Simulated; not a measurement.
Values are calculated unless marked as measured or tabulated.
Species: Bh3+. Configuration: [Rn] 5f14 6d4.

Code: a radial shooting solver on a logarithmic mesh with Libxc functionals. Model: scalar-relativistic Kohn-Sham, PBEsol, spin-unpolarised, spherical densities, finite nucleus; Fermi nuclear charge, rms radius 5.97 fm (estimated from 0.836 A^(1/3) + 0.57 fm).

Energy parts (hartree):
total: -41468.5074
kinetic: 52880.2236
electron-nucleus: -108624.1855
Hartree: 14890.6013
exchange-correlation: -615.1467

Orbitals (lengths in bohr, moments of r in powers of bohr; r(max) is where P^2 peaks):
\begin{tabular}{lrrrrr}
orbital & occ. & eigenvalue (hartree) & <1/r> & <r> & r(max) \\ \hline
1s & 2 & -6241.526 & 166.8 & 0.01069 & 0.005942 \\
2s & 2 & -1243.431 & 39.40 & 0.04484 & 0.03749 \\
2p & 6 & -964.1722 & 29.46 & 0.04412 & 0.03390 \\
3s & 2 & -329.4926 & 14.21 & 0.1165 & 0.1077 \\
3p & 6 & -254.4232 & 11.50 & 0.1247 & 0.1147 \\
3d & 10 & -204.2178 & 10.43 & 0.1146 & 0.09467 \\
4s & 2 & -92.17301 & 6.228 & 0.2490 & 0.2386 \\
4p & 6 & -67.82555 & 5.190 & 0.2758 & 0.2633 \\
4d & 10 & -48.70117 & 4.661 & 0.2847 & 0.2658 \\
4f & 14 & -30.26042 & 4.313 & 0.2720 & 0.2250 \\
5s & 2 & -23.39903 & 2.928 & 0.4965 & 0.4789 \\
5p & 6 & -15.40725 & 2.434 & 0.5695 & 0.5430 \\
5d & 10 & -8.61341 & 2.064 & 0.6490 & 0.6002 \\
5f & 14 & -2.38990 & 1.577 & 0.8286 & 0.6859 \\
6s & 2 & -4.64384 & 1.283 & 1.051 & 0.9745 \\
6p & 6 & -2.65768 & 0.9873 & 1.319 & 1.186 \\
6d & 4 & -1.13555 & 0.6682 & 1.896 & 1.597 \\
\end{tabular}

The highest occupied level is 6d at -30.900 eV. The density falls to 0.001 e/bohr^3 at r = 3.64 bohr. Summed over all electrons, <r^2> = 52.47 bohr^2, which gives a Langevin (diamagnetic) susceptibility term of -41.6 x 10^-6 cm^3/mol. The electron density at the nucleus is 2.563e+07 e/bohr^3 (large components only). For comparison, the ionisation energy in NIST's Atomic Spectra Database is 37.3 eV (semi-empirical). In exact Kohn-Sham theory the highest level is minus the ionisation energy, but local and semilocal functionals leave it too shallow, through self-interaction and a potential that decays too fast; potentials with the right tail come closer.

Beside tabulated values, note that spin-unpolarised runs miss the spin-polarisation part of the exchange energy of open shells, and scalar-relativistic runs lack spin-orbit coupling.

Time and hardware: the run behind this took 0.2 s of wall time on one thread (processor not recorded).
